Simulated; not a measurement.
Species: AlHBr2, charge 0, singlet. AlHBr2 (SMILES [Br][AlH][Br]).
B3LYP-D3(BJ)/def2-TZVP minimum from the program:
```
Al
H 1 1.5591
Br 1 2.2509 2 120.73
Br 1 2.2509 2 120.73 3 180.00
```
Charge 0, spin multiplicity 1.

Total energies in def2-TZVPP, 18 correlated electrons, 33 frozen orbitals. Open shells are spin-unrestricted; no spin-orbit coupling. Cores are frozen in correlated methods (noble-gas shells, and filled d and f shells in the p block). No relativity. Spin-orbit terms, left out, reach several kcal/mol for Br and I, and more for heavier atoms.

```json
[
 {"method": "HF", "program": "unnamed code", "energy (Eh)": "-5387.48485", "minus CCSDT(Q) (mEh)": "445.89"},
 {"method": "MP2", "program": "unnamed code", "energy (Eh)": "-5387.87561", "minus CCSDT(Q) (mEh)": "55.14"},
 {"method": "CCSD", "program": "unnamed code", "energy (Eh)": "-5387.91210", "minus CCSDT(Q) (mEh)": "18.65"},
 {"method": "CCSD(T)", "program": "unnamed code", "energy (Eh)": "-5387.92899", "minus CCSDT(Q) (mEh)": "1.76"},
 {"method": "CCSDT(Q)", "program": "unnamed code", "energy (Eh)": "-5387.93075", "minus CCSDT(Q) (mEh)": "0.00"}
]
```

Rough core times of the program's runs on a shared machine: CCSD(T) under 20 s, CCSDT(Q) 30 min.
